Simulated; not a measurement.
Minus the highest occupied eigenvalue as an estimate of the ionisation energy, Fm20+ to Fm39+. The LB94 potential has the -1/r tail that LDA and GGA lack but no energy functional. Method: scalar-relativistic Kohn-Sham, LB94 model potential, spin-polarised, spherical densities, finite nucleus; open shells are filled with parallel spins first (spin-orbit coupling, left out, can overturn this in heavy ions); Fermi nuclear charge, rms radius 5.89 fm (estimated from 0.836 A^(1/3) + 0.57 fm); computed with a radial shooting solver on a logarithmic mesh with Libxc functionals.

[
 {"species": "Fm20+", "configuration": "[Hg]", "HOMO": "6s", "-e(HOMO) (eV)": "443.28", "<r> (bohr)": "1.02", "IE, NIST (eV)": "430", "kind": "theory"},
 {"species": "Fm21+", "configuration": "[Xe] 4f14 5d10 6s1", "HOMO": "6s up", "-e(HOMO) (eV)": "466.68", "<r> (bohr)": "1.01", "IE, NIST (eV)": "453", "kind": "theory"},
 {"species": "Fm22+", "configuration": "[Xe] 4f14 5d10", "HOMO": "5d", "-e(HOMO) (eV)": "625.49", "<r> (bohr)": "0.686", "IE, NIST (eV)": "616", "kind": "theory"},
 {"species": "Fm23+", "configuration": "[Xe] 4f14 5d9", "HOMO": "5d down", "-e(HOMO) (eV)": "658.35", "<r> (bohr)": "0.680", "IE, NIST (eV)": "647", "kind": "theory"},
 {"species": "Fm24+", "configuration": "[Xe] 4f14 5d8", "HOMO": "5d down", "-e(HOMO) (eV)": "691.66", "<r> (bohr)": "0.674", "IE, NIST (eV)": "680", "kind": "theory"},
 {"species": "Fm25+", "configuration": "[Xe] 4f14 5d7", "HOMO": "5d down", "-e(HOMO) (eV)": "725.45", "<r> (bohr)": "0.668", "IE, NIST (eV)": "716", "kind": "theory"},
 {"species": "Fm26+", "configuration": "[Xe] 4f14 5d6", "HOMO": "5d down", "-e(HOMO) (eV)": "759.75", "<r> (bohr)": "0.662", "IE, NIST (eV)": "749", "kind": "theory"},
 {"species": "Fm27+", "configuration": "[Xe] 4f14 5d5", "HOMO": "5d up", "-e(HOMO) (eV)": "797.28", "<r> (bohr)": "0.658", "IE, NIST (eV)": "782", "kind": "theory"},
 {"species": "Fm28+", "configuration": "[Xe] 4f14 5d4", "HOMO": "5d up", "-e(HOMO) (eV)": "832.23", "<r> (bohr)": "0.653", "IE, NIST (eV)": "837", "kind": "theory"},
 {"species": "Fm29+", "configuration": "[Xe] 4f14 5d3", "HOMO": "5d up", "-e(HOMO) (eV)": "867.61", "<r> (bohr)": "0.647", "IE, NIST (eV)": "871", "kind": "theory"},
 {"species": "Fm30+", "configuration": "[Xe] 4f14 5d2", "HOMO": "5d up", "-e(HOMO) (eV)": "903.44", "<r> (bohr)": "0.642", "IE, NIST (eV)": "909", "kind": "theory"},
 {"species": "Fm31+", "configuration": "[Xe] 4f14 5d1", "HOMO": "5d up", "-e(HOMO) (eV)": "939.75", "<r> (bohr)": "0.636", "IE, NIST (eV)": "944", "kind": "theory"},
 {"species": "Fm32+", "configuration": "[Xe] 4f14", "HOMO": "5p", "-e(HOMO) (eV)": "1145.6", "<r> (bohr)": "0.587", "IE, NIST (eV)": "1110", "kind": "theory"},
 {"species": "Fm33+", "configuration": "[Kr] 4d10 4f14 5s2 5p5", "HOMO": "5p down", "-e(HOMO) (eV)": "1185.2", "<r> (bohr)": "0.582", "IE, NIST (eV)": "1150", "kind": "theory"},
 {"species": "Fm34+", "configuration": "[Kr] 4d10 4f14 5s2 5p4", "HOMO": "5p down", "-e(HOMO) (eV)": "1225.5", "<r> (bohr)": "0.578", "IE, NIST (eV)": "1190", "kind": "theory"},
 {"species": "Fm35+", "configuration": "[Kr] 4d10 4f14 5s2 5p3", "HOMO": "5p up", "-e(HOMO) (eV)": "1267.5", "<r> (bohr)": "0.576", "IE, NIST (eV)": "1230", "kind": "theory"},
 {"species": "Fm36+", "configuration": "[Kr] 4d10 4f14 5s2 5p2", "HOMO": "5p up", "-e(HOMO) (eV)": "1308.2", "<r> (bohr)": "0.572", "IE, NIST (eV)": "1370", "kind": "theory"},
 {"species": "Fm37+", "configuration": "[Kr] 4d10 4f14 5s2 5p1", "HOMO": "5p up", "-e(HOMO) (eV)": "1349.4", "<r> (bohr)": "0.568", "IE, NIST (eV)": "1420", "kind": "theory"},
 {"species": "Fm38+", "configuration": "[Kr] 4d10 4f14 5s2", "HOMO": "5s", "-e(HOMO) (eV)": "1578.2", "<r> (bohr)": "0.519", "IE, NIST (eV)": "1550", "kind": "theory"},
 {"species": "Fm39+", "configuration": "[Kr] 4d10 4f14 5s1", "HOMO": "5s up", "-e(HOMO) (eV)": "1624.1", "<r> (bohr)": "0.517", "IE, NIST (eV)": "1600", "kind": "theory"}
]

Reference values: NIST Atomic Spectra Database (exp. = measured, semi-emp. = semi-empirical, theory = theoretical value adopted there). Open shells are spherical and high-spin; term and fine-structure splittings are not resolved. Spin-orbit splitting is averaged out at the scalar-relativistic level.

Run times: 20 timed runs behind this took 0.22 to 0.31 s of wall time each (median 0.27 s), on one thread (processor not recorded).
